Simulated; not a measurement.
K VI, configuration [Ne] 3s2 3p2 (the NIST ground configuration). All-electron calculation, non-relativistic Kohn-Sham, SCAN, spin-polarised, spherical densities, point nucleus; open shells are filled with parallel spins first; meta-GGA in the generalised Kohn-Sham scheme. Program: a radial shooting solver on a logarithmic mesh with Libxc functionals.

X-ray form factor f0, the Fourier transform of the density (f0(0) = 14):

sin(theta)/lambda (1/angstrom)  f0 (electrons)
0.05                                    13.862
0.1                                     13.468
0.15                                    12.867
0.2                                     12.129
0.25                                    11.329
0.3                                     10.532
0.4                                      9.113
0.5                                      8.021
0.6                                      7.196
0.8                                      5.914
1                                        4.782
1.25                                     3.566
1.5                                      2.675
2                                        1.728

The calculation behind this needed 0.22 s on one thread (processor not recorded).
